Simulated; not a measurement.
All-electron atom: the cerium ion Ce3+ in [Xe] 4f1. Method: Dirac Kohn-Sham, PBE, spin-unpolarised, spherical densities, finite nucleus; open shells are shared between the two j in proportion to 2j + 1; Fermi nuclear charge, rms radius 4.8771 fm; computed with a radial shooting solver on a logarithmic mesh with Libxc functionals.

Normalised radial functions P(r) = r R(r) (large component), r in bohr:

```
   r/bohr * 4d3/2, o 4d5/2 (the largest magnitude, 1.28, reaches the edge; | marks zero, & curves that meet)
 0.001736                             &
 0.001989                             &
 0.002297                             &
 0.002632                             &
 0.003039                             &
 0.003482                             &
 0.003989                             &
 0.004607                             &
 0.005278                             &
 0.006096                             &
 0.006984                             &
 0.008001                             &
 0.009241                             &
  0.01059                             &
  0.01223                             &
  0.01401                             &
  0.01605                             &
  0.01853                             &
  0.02123                             o*
  0.02452                             |&
   0.0281                             |&
  0.03219                             |&
  0.03717                             | &
  0.04259                             | o*
  0.04919                             |  &
  0.05635                             |   o*
  0.06456                             |     &
  0.07456                             |      &
  0.08542                             |        &
  0.09787                             |          &
    0.113                             |            &
   0.1295                             |             &
   0.1495                             |              &
   0.1713                             |              &
   0.1963                             |             &
   0.2267                             |          &
   0.2597                             |      &
   0.2999                             |&
   0.3436                       *o    |
   0.3937                *o           |
   0.4547          &                  |
   0.5209     &                       |
   0.6016  &                          |
   0.6893  &                          |
   0.7897    &                        |
    0.912        &                    |
    1.045            o*               |
    1.207                 &           |
    1.382                     &       |
    1.584                        &    |
    1.829                          o* |
    2.096                            &|
     2.42                            o*
    2.773                             &
    3.177                             &
    3.669                             &
    4.203                             &
    4.854                             &
    5.561                             &
```

4d3/2: eigenvalue -135.80 eV, 1 radial node at r = 0.305 bohr, <r> = 0.739 bohr, 90 % of the charge inside 1.11 bohr. 4d5/2: eigenvalue -132.49 eV, 1 radial node at r = 0.309 bohr, <r> = 0.748 bohr, 90 % of the charge inside 1.12 bohr.

Timing: the calculation behind this took 0.1 s of wall time on one thread (processor not recorded).
